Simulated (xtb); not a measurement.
Sb, charge +1, singlet; xtb with GFN1-xTB.

xtb was given this input:
```
$ xtb mol.xyz --gfn 1 --chrg 1 --uhf 0 --json

# file mol.xyz
1

Sb     0.00000000     0.00000000     0.00000000
```

The log (banner, timings and long lists left out):

```
   ID    Z sym.   atoms
    1   51 Sb     1

           -------------------------------------------------
          |                Calculation Setup                |
           -------------------------------------------------

           -------------------------------------------------
          |                 G F N 1 - x T B                 |
           -------------------------------------------------

          ...................................................
          :                      SETUP                      :
          :.................................................:
          :  # basis functions                  10          :
          :  # atomic orbitals                   9          :
          :  # shells                            3          :
          :  # electrons                         4          :
          :  # halogen bonds                     0          :
          :  max. iterations                   250          :
          :  Hamiltonian                  GFN1-xTB          :
          :  restarted?                      false          :
          :  GBSA solvation                  false          :
          :  PC potential                    false          :
          :  electronic temp.          300.0000000     K    :
          :  accuracy                    1.0000000          :
          :  -> integral cutoff          0.2500000E+02      :
          :  -> integral neglect         0.1000000E-07      :
          :  -> SCF convergence          0.1000000E-05 Eh   :
          :  -> wf. convergence          0.2000000E-04 e    :
          :  Broyden damping             0.4000000          :
          :  net charge                          1          :
          :  unpaired electrons                  0          :
          ...................................................

 iter      E             dE          RMSdq      gap      omega  full diag
   1     -1.8456782 -0.184568E+01  0.566E+00    0.00       0.0  T
   2     -1.8456782  0.000000E+00  0.453E+00    0.00       0.0  T
   3     -1.8456782  0.000000E+00  0.348E+00    0.00       0.0  T
   4     -1.8456782  0.000000E+00  0.279E+00    0.00       0.0  T
   5     -1.8456782  0.000000E+00  0.223E+00    0.00       0.0  T
   6     -1.8456782  0.000000E+00  0.178E+00    0.00       0.0  T
   7     -1.8456782  0.000000E+00  0.143E+00    0.00       0.0  T
   8     -1.8456782  0.000000E+00  0.114E+00    0.00       0.0  T
   9     -1.8456782  0.000000E+00  0.913E-01    0.00       0.0  T
  10     -1.8456782  0.000000E+00  0.731E-01    0.00       0.0  T
  11     -1.8456782  0.000000E+00  0.585E-01    0.00       0.0  T
  12     -1.8456782  0.000000E+00  0.468E-01    0.00       0.0  T
  13     -1.8456782  0.000000E+00  0.374E-01    0.00       0.0  T
  14     -1.8456782  0.000000E+00  0.299E-01    0.00       0.0  T
  15     -1.8456782  0.000000E+00  0.239E-01    0.00       0.0  T
  16     -1.8456782  0.000000E+00  0.192E-01    0.00       0.0  T
  17     -1.8456782  0.000000E+00  0.153E-01    0.00       0.0  T
  18     -1.8456782  0.000000E+00  0.123E-01    0.00       0.0  T
  19     -1.8456782  0.000000E+00  0.981E-02    0.00       0.0  T
  20     -1.8456782  0.000000E+00  0.785E-02    0.00       0.0  T
  21     -1.8456782  0.000000E+00  0.628E-02    0.00       0.0  T
  22     -1.8456782  0.000000E+00  0.502E-02    0.00       0.0  T
  23     -1.8456782  0.000000E+00  0.402E-02    0.00       0.0  T
  24     -1.8456782  0.000000E+00  0.321E-02    0.00       0.0  T
  25     -1.8456782  0.000000E+00  0.257E-02    0.00       0.0  T
  26     -1.8456782  0.000000E+00  0.206E-02    0.00       0.0  T
  27     -1.8456782  0.000000E+00  0.165E-02    0.00       0.0  T
  28     -1.8456782  0.000000E+00  0.132E-02    0.00       0.0  T
  29     -1.8456782  0.000000E+00  0.105E-02    0.00       0.0  T
  30     -1.8456782  0.000000E+00  0.843E-03    0.00       0.0  T
  31     -1.8456782  0.000000E+00  0.674E-03    0.00       0.0  T
[...]
  37     -1.8456782  0.000000E+00  0.177E-03    0.00       0.0  T
  38     -1.8456782  0.000000E+00  0.141E-03    0.00       0.0  T
  39     -1.8456782  0.000000E+00  0.113E-03    0.00       0.0  T
  40     -1.8456782  0.000000E+00  0.905E-04    0.00       0.0  T
  41     -1.8456782  0.000000E+00  0.724E-04    0.00       0.0  T
  42     -1.8456782  0.000000E+00  0.579E-04    0.00       0.0  T
  43     -1.8456782  0.000000E+00  0.463E-04    0.00       0.0  T
  44     -1.8456782  0.000000E+00  0.371E-04    0.00       0.0  T
  45     -1.8456782  0.000000E+00  0.296E-04    0.00       0.0  T
  46     -1.8456782  0.000000E+00  0.237E-04    0.00       0.0  T
  47     -1.8456782  0.000000E+00  0.190E-04    0.00       0.0  T
  48     -1.8456782  0.000000E+00  0.152E-04    0.00       0.0  T

   *** convergence criteria satisfied after 48 iterations ***

         :::::::::::::::::::::::::::::::::::::::::::::::::::::
         ::                     SUMMARY                     ::
         :::::::::::::::::::::::::::::::::::::::::::::::::::::
         :: total energy              -1.845678217265 Eh    ::
         :: gradient norm              0.000000000000 Eh/a0 ::
         :: HOMO-LUMO gap              0.000000000000 eV    ::
         ::.................................................::
         :: SCC energy                -1.845678217265 Eh    ::
         :: -> electrostatic           0.229623234083 Eh    ::
         :: repulsion energy           0.000000000000 Eh    ::
         :: dispersion energy          0.000000000000 Eh    ::
         :: halogen bond corr.         0.000000000000 Eh    ::
         :: add. restraining           0.000000000000 Eh    ::
         :: total charge               1.000000000000 e     ::
         :::::::::::::::::::::::::::::::::::::::::::::::::::::

           -------------------------------------------------
          |                Property Printout                |
           -------------------------------------------------

    * Orbital Energies and Occupations

         #    Occupation            Energy/Eh            Energy/eV
      -------------------------------------------------------------
         1        2.0000           -1.2447091             -33.8703
         2        0.6667           -0.7248071             -19.7230 (HOMO)
         3        0.6667           -0.7248071             -19.7230 (LUMO)
         4        0.6667           -0.7248071             -19.7230
         5                         -0.5124510             -13.9445
         6                         -0.5124510             -13.9445
         7                         -0.5124510             -13.9445
         8                         -0.5124510             -13.9445
         9                         -0.5124510             -13.9445
      -------------------------------------------------------------
                  HL-Gap            0.0000000 Eh            0.0000 eV
             Fermi-level           -0.7254656 Eh          -19.7409 eV

  Mulliken/CM5 charges         n(s)   n(p)   n(d)
     1Sb    1.00000  1.00000   2.000  2.000  0.000

Wiberg/Mayer (AO) data.
largest (>0.10) Wiberg bond orders for each atom

 ---------------------------------------------------------------------------
     #   Z sym  total        # sym  WBO       # sym  WBO       # sym  WBO
 ---------------------------------------------------------------------------
     1  51 Sb   0.000
 ---------------------------------------------------------------------------

 dipole moment from electron density (au)
     X       Y       Z
   0.0000   0.0000   0.0000  total (Debye):    0.000

           -------------------------------------------------
          | TOTAL ENERGY               -1.845678217265 Eh   |
          | GRADIENT NORM               0.000000000000 Eh/α |
          | HOMO-LUMO GAP               0.000000000000 eV   |
           -------------------------------------------------

normal termination of xtb
```
